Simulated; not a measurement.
`[CH3][AlH][CH]=O` → `O/C=[CH]\[AlH2]`  (isomerisation)

Computed with an electronic-structure code on PBE0-D4/def2-TZVP structures; ΔE is electronic, products minus reactants. CCSD(T)/CBS adds triple-zeta CCSD(T) − MP2 to the extrapolated MP2 energy (def2 sets, frozen cores). DFT in def2-TZVPP. B3LYP here is the variant with VWN-RPA as its local correlation; programs differ in this. Each species was taken in one conformer, which may not be the lowest.

| level | ΔE (eV) |
| --- | --- |
| B3LYP-D4 | 0.02 |
| CCSD(T)/def2-SVP | 0.07 |

(1) What does CCSD(T)/CBS give? (Estimate.)

Largest T1 diagnostic among the species: 0.014.

Answers

(1) The program gave: +0.03 eV. The listed levels differ from it by -0.01, 0.04 eV.

At CCSD(T), def2-SVP lies +0.04 eV from the extrapolated value and def2-TZVPP +0.01 eV. Leaving LDA and LC-ωPBE aside and taking each functional with its dispersion term where it has one, the values, not all of them listed here, spread over 0.16 eV, from B97M-V to BLYP-D4. LDA lies −0.28 eV from PBE without D4.

CCSD(T)/CBS has its own doubt, a few kJ/mol and more with outer-core shells, so smaller differences from it don't rank the levels.

Wall times of runs on species here (9 atoms): BLYP-D4/def2-TZVPP single point (2 runs), 2.2 to 2.5 s each; PBE0-D4/def2-TZVP vibrational analysis (2 runs), 2.1 to 2.2 min each. They ran on 2 threads of Arm Neoverse V1. The hosts were shared with other jobs. The program was a development build.
